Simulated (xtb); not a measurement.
C3H8N, charge -1, singlet, geometry from GFN2-xTB (a state made from the parent by changing its charge); GFN2-xTB in xtb 6.7.1.

Here is a job for xtb.
```
$ xtb mol.xyz --gfn 2 --chrg -1 --opt --json

# file mol.xyz
12

C      1.49656741     0.65737839     0.26214339
C      0.61023870    -0.58556102    -0.14877803
N     -0.64451027    -0.33232334    -0.69933552
C     -1.56765804     0.11016629     0.25612511
H      2.47787477     0.33959741     0.62663103
H      1.62968732     1.30947445    -0.59978361
H      0.99771043     1.22067626     1.04843187
H      1.20936784    -1.15145308    -0.88689697
H      0.58127136    -1.22689797     0.80281889
H     -1.41794612     1.16460312     0.67191495
H     -1.62321626    -0.53509755     1.19684204
H     -2.57806597     0.11345894    -0.18155247
```

The log (banner, timings and long lists left out):

```
   ID    Z sym.   atoms
    1    6 C      1, 2, 4
    2    7 N      3
    3    1 H      5-12

           -------------------------------------------------
          |                Calculation Setup                |
           -------------------------------------------------

           -------------------------------------------------
          |                 G F N 2 - x T B                 |
           -------------------------------------------------

          ...................................................
          :                      SETUP                      :
          :.................................................:
          :  # basis functions                  24          :
          :  # atomic orbitals                  24          :
          :  # shells                           16          :
          :  # electrons                        26          :
          :  max. iterations                   250          :
          :  Hamiltonian                  GFN2-xTB          :
          :  restarted?                      false          :
          :  GBSA solvation                  false          :
          :  PC potential                    false          :
          :  electronic temp.          300.0000000     K    :
          :  accuracy                    1.0000000          :
          :  -> integral cutoff          0.2500000E+02      :
          :  -> integral neglect         0.1000000E-07      :
          :  -> SCF convergence          0.1000000E-05 Eh   :
          :  -> wf. convergence          0.1000000E-03 e    :
          :  Broyden damping             0.4000000          :
          :  net charge                         -1          :
          :  unpaired electrons                  0          :
          ...................................................

 iter      E             dE          RMSdq      gap      omega  full diag
   1    -13.6145153 -0.136145E+02  0.366E+00   10.50       0.0  T
   2    -13.6918360 -0.773207E-01  0.146E+00    8.70       1.0  T
   3    -13.6924086 -0.572594E-03  0.815E-01    8.74       1.0  T
   4    -13.6925253 -0.116773E-03  0.794E-02    8.64       1.0  T
   5    -13.6925322 -0.687235E-05  0.431E-02    8.64       1.0  T
   6    -13.6925326 -0.418682E-06  0.772E-03    8.64       3.7  T
   7    -13.6925327 -0.484615E-07  0.159E-03    8.64      18.2  T
   8    -13.6925327 -0.244876E-08  0.689E-04    8.64      41.9  T
   9    -13.6925327 -0.970983E-09  0.138E-04    8.64     209.8  T

   *** convergence criteria satisfied after 9 iterations ***

         :::::::::::::::::::::::::::::::::::::::::::::::::::::
         ::                     SUMMARY                     ::
         :::::::::::::::::::::::::::::::::::::::::::::::::::::
         :: total energy             -13.534976572167 Eh    ::
         :: gradient norm              0.000046087361 Eh/a0 ::
         :: HOMO-LUMO gap              8.644753379084 eV    ::
         ::.................................................::
         :: SCC energy               -13.692529186542 Eh    ::
         :: -> isotropic ES            0.152184462480 Eh    ::
         :: -> anisotropic ES          0.013410307349 Eh    ::
         :: -> anisotropic XC          0.012508919145 Eh    ::
         :: -> dispersion             -0.007042993360 Eh    ::
         :: repulsion energy           0.157552614376 Eh    ::
         :: add. restraining           0.000000000000 Eh    ::
         :: total charge              -1.000000000000 e     ::
         :::::::::::::::::::::::::::::::::::::::::::::::::::::

      -----------------------------------------------------------
     |                   =====================                   |
     |                        A N C O P T                        |
     |                   =====================                   |
     |               Approximate Normal Coordinate               |
     |                Rational Function Optimizer                |
      -----------------------------------------------------------
      -----------------------------------------------------------
     |                   =====================                   |
     |                        A N C O P T                        |
     |                   =====================                   |
     |               Approximate Normal Coordinate               |
     |                Rational Function Optimizer                |
      -----------------------------------------------------------

          ...................................................
          :                      SETUP                      :
          :.................................................:
          :   optimization level            normal          :
          :   max. optcycles                   200          :
          :   ANC micro-cycles                  20          :
          :   degrees of freedom                30          :
          :.................................................:
          :   RF solver                   davidson          :
          :   write xtbopt.log                true          :
          :   linear?                        false          :
          :   energy convergence         0.5000000E-05 Eh   :
          :   grad. convergence          0.1000000E-02 Eh/α :
          :   maxmium RF displ.          1.0000000          :
          :   Hlow (freq-cutoff)         0.1000000E-01      :
          :   Hmax (freq-cutoff)         5.0000000          :
          :   S6 in model hess.         20.0000000          :
          ...................................................

generating ANC from exact Hessian ...
Using Lindh-Hessian (1995)
 Shifting diagonal of input Hessian by    6.2922029489972334E-003
 Lowest  eigenvalues of input Hessian
    0.000000    0.000000    0.000000    0.000000    0.000000    0.000000
    0.010000    0.013126    0.014478    0.026890    0.036181    0.042470
[...]
 * total energy  :   -13.5349766 Eh     change       -0.7774759E-10 Eh
   *** GEOMETRY OPTIMIZATION CONVERGED AFTER 1 ITERATIONS ***
[...]
         :: total energy             -13.534976572244 Eh    ::
         :: gradient norm              0.000046217445 Eh/a0 ::
         :: HOMO-LUMO gap              8.644680580789 eV    ::
         ::.................................................::
         :: SCC energy               -13.692529186620 Eh    ::
         :: -> isotropic ES            0.152183174587 Eh    ::
         :: -> anisotropic ES          0.013410054347 Eh    ::
         :: -> anisotropic XC          0.012508986125 Eh    ::
         :: -> dispersion             -0.007042959742 Eh    ::
         :: repulsion energy           0.157552614376 Eh    ::
         :: add. restraining           0.000000000000 Eh    ::
         :: total charge              -1.000000000000 e     ::
         :::::::::::::::::::::::::::::::::::::::::::::::::::::

           -------------------------------------------------
          |                Property Printout                |
           -------------------------------------------------

    * Orbital Energies and Occupations

         #    Occupation            Energy/Eh            Energy/eV
      -------------------------------------------------------------
         1        2.0000           -0.4111490             -11.1879
         2        2.0000           -0.3768936             -10.2558
         3        2.0000           -0.3665652              -9.9747
         4        2.0000           -0.3208380              -8.7304
         5        2.0000           -0.3077847              -8.3752
         6        2.0000           -0.2973428              -8.0911
         7        2.0000           -0.2719596              -7.4004
         8        2.0000           -0.2665313              -7.2527
         9        2.0000           -0.2606409              -7.0924
        10        2.0000           -0.2435104              -6.6263
        11        2.0000           -0.2118820              -5.7656
        12        2.0000           -0.0944638              -2.5705
        13        2.0000           -0.0436244              -1.1871 (HOMO)
        14                          0.2740617               7.4576 (LUMO)
        15                          0.3050028               8.2995
        16                          0.3208464               8.7307
        17                          0.3370463               9.1715
        18                          0.3392973               9.2327
        19                          0.3566926               9.7061
        20                          0.3695921              10.0571
        21                          0.4015897              10.9278
        22                          0.4247202              11.5572
        23                          0.4726545              12.8616
        24                          0.5704085              15.5216
      -------------------------------------------------------------
                  HL-Gap            0.3176862 Eh            8.6447 eV
             Fermi-level            0.1152186 Eh            3.1353 eV

     #   Z          covCN         q      C6AA      α(0)
     1   6 C        3.742    -0.090    22.302     6.738
     2   6 C        3.755     0.092    19.105     6.232
     3   7 N        1.819    -0.598    37.674     9.094
     4   6 C        3.703     0.088    19.271     6.276
     5   1 H        0.924    -0.036     3.759     3.032
     6   1 H        0.925    -0.008     3.205     2.800
     7   1 H        0.925    -0.008     3.209     2.801
     8   1 H        0.922    -0.056     4.248     3.223
     9   1 H        0.912    -0.107     5.805     3.769
    10   1 H        0.914    -0.111     5.971     3.822
    11   1 H        0.914    -0.107     5.819     3.773
    12   1 H        0.923    -0.058     4.298     3.242

 Mol. C6AA /au·bohr⁶  :       1331.121797
 Mol. C8AA /au·bohr⁸  :      25579.183864
 Mol. α(0) /au        :         54.803025

Wiberg/Mayer (AO) data.
largest (>0.10) Wiberg bond orders for each atom

 ---------------------------------------------------------------------------
     #   Z sym  total        # sym  WBO       # sym  WBO       # sym  WBO
 ---------------------------------------------------------------------------
     1   6 C    3.979 --     6 H    0.992     7 H    0.991     5 H    0.989
                             2 C    0.932
     2   6 C    3.979 --     3 N    1.133     8 H    0.968     1 C    0.932
                             9 H    0.924
     3   7 N    2.463 --     2 C    1.133     4 C    1.111
     4   6 C    3.980 --     3 N    1.111    12 H    0.977    11 H    0.934
                            10 H    0.933
     5   1 H    0.999 --     1 C    0.989
     6   1 H    1.000 --     1 C    0.992
     7   1 H    1.000 --     1 C    0.991
     8   1 H    0.997 --     2 C    0.968
     9   1 H    0.989 --     2 C    0.924
    10   1 H    0.988 --     4 C    0.933
    11   1 H    0.989 --     4 C    0.934
    12   1 H    0.997 --     4 C    0.977
 ---------------------------------------------------------------------------

Topologies differ in total number of bonds
Writing topology from bond orders to xtbtopo.mol

molecular dipole:
                 x           y           z       tot (Debye)
 q only:        0.775       0.337       0.282
   full:        0.941       0.493       0.872       3.494
molecular quadrupole (traceless):
                xx          xy          yy          xz          yz          zz
 q only:       -3.154      -0.328       1.885      -0.577      -0.672       1.268
  q+dip:       -2.259      -0.862       1.966      -1.843      -1.301       0.293
   full:       -1.923      -0.909       1.839      -1.870      -1.189       0.084

optimized geometry written to: xtbopt.xyz

           -------------------------------------------------
          | TOTAL ENERGY              -13.534976572244 Eh   |
          | GRADIENT NORM               0.000046217445 Eh/α |
          | HOMO-LUMO GAP               8.644680580789 eV   |
           -------------------------------------------------
```
